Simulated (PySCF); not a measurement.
Computed magnetic data of one metal complex (SC-NEVPT2 in the d shell, PySCF, with spin-orbit coupling):

```
T / K  χT / cm³ K mol⁻¹  μeff / μB
    2             0.338       1.65
    5             0.339       1.65
   10             0.340       1.65
   20             0.342       1.66
   30             0.345       1.66
   50             0.349       1.67
   75             0.355       1.69
  100             0.360       1.70
  150             0.372       1.73
  200             0.383       1.75
  250             0.395       1.78
  300             0.406       1.80
```

Powder magnetisation at 2 K: 0.15 μB at 0.5 T, 0.29 μB at 1 T, 0.54 μB at 2 T, 0.71 μB at 3 T, 0.88 μB at 5 T, 0.93 μB at 7 T.

Q: Which of these complexes, all computed at model or optimised geometries, gave the data?
A. V(CN)4 (d1, tetrahedral)
B. TiBr3 (d1, trigonal planar)
C. [TiCl6]3- (d1, octahedral)
D. [CuCl6]4- (d9, octahedral)

A: B. TiBr3 (d1, trigonal planar) has NEVPT2: 2S+1 = 2, 1.80 μB at 300 K, 1.65 μB at 10 K, 0.93 μB at 7 T. The others: [CuCl6]4- (d9, octahedral) has NEVPT2: 2S+1 = 2, 2.04 μB at 300 K, 1.98 μB at 10 K, 1.13 μB at 7 T; [TiCl6]3- (d1, octahedral) has NEVPT2: 2S+1 = 2, 1.90 μB at 300 K, 0.44 μB at 10 K, 0.03 μB at 7 T; V(CN)4 (d1, tetrahedral) has NEVPT2: 2S+1 = 2, 1.73 μB at 300 K, 1.71 μB at 10 K, 0.97 μB at 7 T.

The d shell alone is too small an active space for V(CN)4 (an active orbital has only 0.66 squared overlap with the free ion's shell): its levels, fitted parameters, g values and moments show what this model gives and aren't sound predictions.

Timing: 4 timed runs behind this (inputs of 4 to 9 atoms) needed 11 to 25 s of wall time each, on one thread of various Arm Neoverse and Intel Xeon processors. The hosts were shared with other jobs.
